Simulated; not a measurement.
Reactions of C5H8 (`C=CC(=C)C`).

Gas-phase electronic energies from the program, PBE0-D4/def2-TZVP geometries. CBS: MP2 limit from def2 TZ/QZ plus the TZ coupled-cluster correction, frozen cores. This one scheme is used for every species. Functionals use def2-TZVPP. def2 core potentials past Kr. For I, Se outer-core shells are correlated without core-valence functions, which leaves a few kJ/mol of doubt a bond. Scalar relativity is left out up to krypton. One conformer a species, not always the lowest.

```csv
reaction,CCSD(T)/CBS(def2) (kcal/mol)
`C=CC(=C)C` + `N=C(O)Cl` → `C/N=C(/O)Cl` + `C=CC=C`,8.7
`C=CC(=C)C` + HI → `C=C(C)I` + `C=C`,?
`C=CC(=C)C` + `CCCO` → `CC(C)CO` + `C=CC=C`,1.5
`C=CC(=C)C` + CH₃OH → `C=C(C)OC` + `C=C`,7.0
`C=CC(=C)C` + `F[Si](F)(F)[SeH]` → `C=C[Se][Si](F)(F)F` + `C=CC`,?
`C=CC(=C)C` + `C#CO` → `C#COC=C` + `C=CC`,13.4
```

Problem. Fill in the missing values. (Estimate.)

Solution. Computed: `C=CC(=C)C` + HI → `C=C(C)I` + `C=C`: +7.5 kcal/mol; `C=CC(=C)C` + `F[Si](F)(F)[SeH]` → `C=C[Se][Si](F)(F)F` + `C=CC`: +9.0 kcal/mol.

Largest T1 diagnostic: 0.013, for `C#COC=C`.

Wall-clock times of runs on species here: CCSD(T)/def2-TZVPP single point (16 runs), 0.8 s to 6.7 min each. They ran on 2 to 4 threads of various AMD EPYC, Arm Neoverse and Intel Xeon processors (where recorded), plus one NVIDIA H100 GPU for one of the runs. Some shared hosts and GPUs; development build.
